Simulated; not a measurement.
`C[O][AlH][SiH2]S`. The species carries charge 0 and has multiplicity 1.

```xyz
12

C     2.313    0.249    0.514
O     0.962    0.137    0.170
Al   -0.382   -0.666    0.810
Si   -2.341   -0.212   -0.573
S    -1.644    1.060   -2.162
H     2.570    1.299    0.690
H     2.562   -0.320    1.419
H     2.941   -0.119   -0.304
H    -0.209   -1.541    2.123
H    -2.952   -1.442   -1.153
H    -3.441    0.471    0.169
H    -0.379    1.084   -1.704
```

Task: List the harmonic frequencies (cm⁻¹, unscaled) at PBE0-D4/def2-TZVP. (An estimate is asked.)

Result: Computed: 22, 62, 95, 120, 135, 220, 222, 359, 383, 492, 513, 635, 666, 698, 728, 846, 952, 1174, 1188, 1219, 1482, 1493, 1501, 1912, 2189, 2190, 2687, 3009, 3075, 3088.

Task: Is this a minimum?

Result: Yes, all 30 modes are real.

Task: Give the ideal-gas thermochemistry at 298.15 K and 1 bar (rigid rotor, harmonic oscillator; point group Cs, symmetry number 1).

Result: Zero-point energy 199.5 kJ/mol; H(298) − E = 226.9 kJ/mol; entropy 412.3 J/(mol·K), of which translation 168.8, rotation 120.0, vibration 123.5; G(298) − E = 104.0 kJ/mol. Modes under 100 cm⁻¹ are hindered rotations or soft bends, so the harmonic entropy is rough.

Wall-clock times of runs on this molecule (12 atoms): PBE0-D4/def2-TZVP relaxation, 2.6 min; PBE0-D4/def2-TZVP vibrational analysis, 3.9 min. They ran on 4 threads of virtual AMD Turin. The hosts were shared with other jobs. The program was a development build.
